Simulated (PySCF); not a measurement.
**`InChI=1S/C6H12F2/c1-5(4-7)6(2,3)8/h5H,4H2,1-3H3/t5-/m0/s1`**

Geometry:
```json
{"atom": "C1", "x (Å)": "-1.036", "y (Å)": "-1.404", "z (Å)": "0.170"}
{"atom": "C2", "x (Å)": "-0.739", "y (Å)": "-0.038", "z (Å)": "-0.444"}
{"atom": "C3", "x (Å)": "-1.716", "y (Å)": "1.005", "z (Å)": "0.103"}
{"atom": "F4", "x (Å)": "-2.984", "y (Å)": "0.732", "z (Å)": "-0.351"}
{"atom": "C5", "x (Å)": "0.723", "y (Å)": "0.418", "z (Å)": "-0.259"}
{"atom": "C6", "x (Å)": "1.699", "y (Å)": "-0.483", "z (Å)": "-1.009"}
{"atom": "C7", "x (Å)": "1.146", "y (Å)": "0.593", "z (Å)": "1.196"}
{"atom": "F8", "x (Å)": "0.815", "y (Å)": "1.682", "z (Å)": "-0.860"}
{"atom": "H9", "x (Å)": "-2.078", "y (Å)": "-1.655", "z (Å)": "-0.014"}
{"atom": "H10", "x (Å)": "-0.416", "y (Å)": "-2.179", "z (Å)": "-0.271"}
{"atom": "H11", "x (Å)": "-0.876", "y (Å)": "-1.394", "z (Å)": "1.246"}
{"atom": "H12", "x (Å)": "-0.919", "y (Å)": "-0.094", "z (Å)": "-1.524"}
{"atom": "H13", "x (Å)": "-1.465", "y (Å)": "2.009", "z (Å)": "-0.249"}
{"atom": "H14", "x (Å)": "-1.771", "y (Å)": "0.984", "z (Å)": "1.196"}
{"atom": "H15", "x (Å)": "1.772", "y (Å)": "-1.453", "z (Å)": "-0.527"}
{"atom": "H16", "x (Å)": "2.683", "y (Å)": "-0.020", "z (Å)": "-1.014"}
{"atom": "H17", "x (Å)": "1.377", "y (Å)": "-0.615", "z (Å)": "-2.039"}
{"atom": "H18", "x (Å)": "0.503", "y (Å)": "1.309", "z (Å)": "1.701"}
{"atom": "H19", "x (Å)": "2.166", "y (Å)": "0.970", "z (Å)": "1.228"}
{"atom": "H20", "x (Å)": "1.110", "y (Å)": "-0.357", "z (Å)": "1.717"}
```

Level of theory: GIAO B3LYP/pcSseg-1 magnetisability, rotational g tensor and spin-rotation constants, non-relativistic, gas phase in PySCF. Geometry: GFN2-xTB.

Problem. Give the nuclear spin-rotation constants along the inertial axes (H = +C I·J) beside the isotropic shieldings.

Solution. Rotational constants 2.8878, 1.3543, 1.1883 GHz. A star marks the isotopologue with that one atom substituted, in its own axes.
| atom | isotope | Caa (kHz) | Cbb (kHz) | Ccc (kHz) | mean (kHz) | σ (ppm) |
| --- | --- | --- | --- | --- | --- | --- |
| F4 | 19F | 1.151 | 0.374 | 0.049 | 0.525 | 430.8 |
| F8 | 19F | 2.256 | 1.004 | 0.804 | 1.355 | 344.5 |
| H9 | 1H | 0.038 | -0.132 | -0.127 | -0.074 | 30.1 |
| H10 | 1H | -0.188 | -0.070 | -0.107 | -0.121 | 30.9 |
| H11 | 1H | -0.347 | -0.143 | 0.015 | -0.158 | 31.3 |
| H12 | 1H | -0.302 | -0.165 | 0.050 | -0.139 | 29.8 |
| H13 | 1H | -0.283 | 0.089 | -0.108 | -0.101 | 26.4 |
| H14 | 1H | -0.317 | -0.129 | 0.073 | -0.124 | 27.4 |
| H15 | 1H | -0.332 | 0.022 | -0.122 | -0.144 | 30.5 |
| H16 | 1H | 0.037 | -0.124 | -0.139 | -0.075 | 30.3 |
| H17 | 1H | -0.303 | -0.161 | 0.030 | -0.145 | 30.4 |
| H18 | 1H | -0.190 | -0.097 | -0.082 | -0.123 | 30.8 |
| H19 | 1H | 0.034 | -0.142 | -0.128 | -0.079 | 30.5 |
| H20 | 1H | -0.347 | 0.007 | -0.111 | -0.150 | 30.8 |
| C1 | 13C* | 0.470 | 0.183 | 0.166 | 0.273 | 165.8 |
| C2 | 13C* | 0.517 | 0.305 | 0.234 | 0.352 | 130.8 |
| C3 | 13C* | 0.615 | 0.390 | 0.321 | 0.442 | 92.1 |
| C5 | 13C* | 0.916 | 0.267 | 0.363 | 0.515 | 81.5 |
| C6 | 13C* | 0.479 | 0.242 | 0.189 | 0.303 | 151.3 |
| C7 | 13C* | 0.502 | 0.220 | 0.159 | 0.294 | 158.7 |

For the geometry as given, no vibrational averaging.

Problem. How do the rotational constants and the g tensor change when H9, H10, H11, H12, H13, H14, H15, H16, H17, H18, H19, H20 are replaced by deuterium?

Solution. Constants 2.3281, 1.1878, 1.0533 GHz; g -0.0066, -0.0053, -0.0059, against -0.0078, -0.0059, -0.0066 before.

The PySCF run behind this (20 atoms in its input) took 79 s of wall time on one thread of Arm Neoverse N1, with a peak memory of 0.87 GiB. The host was shared with other jobs.
